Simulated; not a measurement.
CH₃AlCl₂⁺, that is AlCl2Me with one electron fewer, relaxed as a doublet with UKS PBE0-D4/def2-SVP, starting from the PBE0-D4/def2-SVP geometry of the neutral singlet. Force threshold 0.02 eV/Å.

Start:

```xyz
7

Al   -0.943   -0.083    0.121
Cl   -2.246    1.523   -0.242
Cl   -1.840   -1.883    0.720
C     0.967    0.086   -0.104
H     1.234   -0.082   -1.161
H     1.514   -0.655    0.499
H     1.315    1.095    0.166
```

(1) Estimate the energy that the relaxation releases and the steps that it takes.

(2) Does the start keep its bonding?

(3) Predict the relaxed structure.

Answers

(1) 15.0 kcal/mol, in 7 steps; 11 s on 4 threads of Arm Neoverse V2 on a shared host. No frequencies were taken in this run, so the end may be a saddle point.

(2) By distances, no bond broke or formed. The bond that changes most is Al1–C4, from 1.93 to 2.21 Å (atoms count from 1).

(3) 
Cartesian coordinates in Å:
```
Al -1.1545 -0.0960 0.1329
Cl -1.9579 1.7174 -0.3271
Cl -1.5044 -2.0184 0.7089
C 1.0393 0.0898 -0.1013
H 1.0061 -0.1275 -1.1816
H 1.4018 -0.7028 0.5659
H 1.1696 1.1375 0.2023
```
Bond lengths: 2 × Al–Cl 2.04 Å; 1 × Al–C 2.21 Å; 3 × C–H 1.10 Å.
